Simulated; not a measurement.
CH6ClGaSi (`[CH3][Ga]([SiH3])[Cl]`) at its PBE0-D4/def2-TZVP geometry, where that method's forces vanish. Total charge 0; spin multiplicity 1.

| atom | x (Å) | y (Å) | z (Å) |
| --- | --- | --- | --- |
| C1 | 0.332 | -0.147 | -1.960 |
| Ga2 | -0.290 | 0.542 | -0.234 |
| Si3 | -0.054 | -0.332 | 1.998 |
| Cl4 | -1.379 | 2.415 | -0.352 |
| H5 | -0.105 | -1.131 | -2.150 |
| H6 | 1.418 | -0.267 | -1.948 |
| H7 | 0.055 | 0.530 | -2.768 |
| H8 | -0.702 | 0.548 | 3.004 |
| H9 | 1.391 | -0.470 | 2.335 |
| H10 | -0.667 | -1.688 | 2.076 |

Task: For each bond, give half the difference of the two atoms' forces along it (eV/Å; positive pushes the atoms apart) under PBE-D4, r2SCAN-D4, B3LYP-D4, ωB97M-V in def2-TZVPP. (An estimate is asked.)

Result: Computed: 
| bond | length (Å) | PBE-D4 | r2SCAN-D4 | B3LYP-D4 | ωB97M-V |
| --- | --- | --- | --- | --- | --- |
| C1–Ga2 | 1.960 | 0.03 | 0.01 | 0.15 | 0.03 |
| C1–H5 | 1.093 | 0.10 | 0.00 | -0.07 | -0.04 |
| C1–H6 | 1.093 | 0.10 | 0.00 | -0.07 | -0.04 |
| C1–H7 | 1.090 | 0.10 | -0.02 | -0.08 | -0.04 |
| Ga2–Si3 | 2.409 | -0.14 | -0.05 | -0.01 | -0.02 |
| Ga2–Cl4 | 2.170 | 0.20 | 0.02 | 0.21 | 0.05 |
| Si3–H8 | 1.485 | 0.08 | -0.01 | -0.08 | -0.10 |
| Si3–H9 | 1.490 | 0.10 | 0.00 | -0.07 | -0.10 |
| Si3–H10 | 1.490 | 0.10 | 0.00 | -0.07 | -0.10 |

B3LYP here is the variant with VWN-RPA as its local correlation; programs differ in this.

Wall-clock times of runs on this molecule (10 atoms): PBE-D4/def2-TZVPP single point, 1.9 s; PBE0-D4/def2-TZVPP single point, 2.9 s; B3LYP-D4/def2-TZVPP single point, 4.4 s; B97M-V/def2-TZVPP single point, 6 s; PBE0-D4/def2-TZVP relaxation, 15 s; PBE0-D4/def2-TZVP vibrational analysis, 1.7 min. They ran on 4 threads of Intel Xeon Platinum 8581C. The hosts were shared with other jobs. The program was a development build.
